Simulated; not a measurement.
Effect of the nuclear size on neutral copernicium, [Rn] 5f14 6d10 7s2. All-electron calculation, Dirac Kohn-Sham, exchange-only LDA, spin-unpolarised, spherical densities, finite nucleus; Fermi nuclear charge, rms radius 6.07 fm. Program: a radial shooting solver on a logarithmic mesh with Libxc functionals. The rms radius is varied about that value; shifts are against it.

| rms radius (fm) | total energy shift (eV) | density at nucleus (e/bohr^3) | 1s1/2 shift (meV) | 2s1/2 shift (meV) | 6s1/2 shift (meV) | 6p1/2 shift (meV) | 7s1/2 shift (meV) | 6d5/2 shift (meV) | 7p1/2 (empty) shift (meV) |
|---|---|---|---|---|---|---|---|---|---|
| 5.2519 | -684 | 3.983e+07 | -243000 | -51900 | -259 | -33.8 | -25.2 | 10.2 | 1.15 |
| 5.7073 | -305 | 3.687e+07 | -109000 | -23100 | -115 | -15.1 | -11.2 | 4.56 | 0.509 |
| 6.0716 | 0 | 3.482e+07 | 0.000 | 0.000 | 0.000 | 0.000 | 0.000 | 0.000 | 0.000 |
| 6.4905 | 353 | 3.273e+07 | 126000 | 26700 | 133 | 17.5 | 12.9 | -5.28 | -0.586 |
| 6.7334 | 558 | 3.163e+07 | 199000 | 42200 | 211 | 27.8 | 20.4 | -8.35 | -0.926 |

Slopes of the eigenvalues against <r^2> in GHz/fm^2, as finite differences over the two radii next to the reference (eigenvalue slopes, not the field-shift constants of lines): 1s1/2 5920000, 2s1/2 1260000, 6s1/2 6290, 6p1/2 827, 7s1/2 611, 6d5/2 -249, 7p1/2 (empty) -27.7.

Cost: 5 timed runs behind this took 0.21 to 0.22 s of wall time each (median 0.21 s), on one thread (processor not recorded).
